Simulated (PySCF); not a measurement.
C₄H₆F₂, SMILES C(=C(F)F)(C)C.

Coordinates come from a PBE0-D3(BJ)/def2-SVP optimisation.

Vertical ionisation energy (IE) and electron affinity (EA) in eV. Rows of orbital energies are one-electron estimates. Where ΔSCF, EOM or ADC give a negative EA the extra electron is unbound and the value depends on the basis.

```json
[
 {"level": "−ε(HOMO), −ε(LUMO), B3LYP/def2-TZVP (PySCF)", "IE": "6.64", "EA": "-0.67"},
 {"level": "−ε(HOMO), −ε(LUMO), PBE/def2-TZVP (PySCF)", "IE": "5.57", "EA": "0.06"}
]
```
